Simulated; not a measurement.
Program: an electronic-structure code. Geometries: PBE0-D4/def2-TZVP. ΔE: electronic, gas phase. CCSD(T)/CBS adds triple-zeta CCSD(T) − MP2 to the extrapolated MP2 energy (def2 sets, frozen cores). Functionals use def2-TZVPP. def2 core potentials past Kr. For Sn outer-core shells are correlated without core-valence functions, which leaves a few kJ/mol of doubt a bond. One conformer a species, not always the lowest.

`C[B]([SiH3])[SnH3]` + `[BH2][AlH][OH]` → `B[B]([SiH3])[SnH3]` + `[CH3][AlH][OH]`  (redistribution)

Q: Is it downhill or uphill in electronic energy at CCSD(T)/CBS, and by how much? (Estimate.)

A: The calculation gave: Downhill: ΔE = -67.8 kJ/mol.

Q: What do these levels give: PBE-D4, r2SCAN-D4, PBE0-D4, ωB97M-V, SCS-MP2/def2-TZVPP, MP2/def2-QZVPP? (Estimate.)

A: the program gave: PBE-D4 -81.3, r2SCAN-D4 -83.9, PBE0-D4 -73.2, ωB97M-V -71.8, SCS-MP2/def2-TZVPP -61.7, MP2/def2-QZVPP -72.3 kJ/mol.

Largest T1 diagnostic among the species: 0.016.

From PBE to PBE0 (25 % exact exchange), in def2-TZVPP and without D4, ΔE moves by +8.0 kJ/mol. In def2-TZVPP, CCSD(T) changes the Hartree–Fock value by −24.7 kJ/mol (the triples alone add −5.1 kJ/mol) and MP2 changes it by −30.2 kJ/mol.

Wall times of runs on species here (7 to 13 atoms): PBE-D4/def2-TZVPP single point (4 runs), 1.6 to 3.6 s each; CCSD(T)/def2-TZVPP single point (4 runs), 18 s to 5.5 min each. They ran on 2 to 4 threads of Arm Neoverse V1 (where recorded). Some hosts were shared with other jobs. The program was a development build.
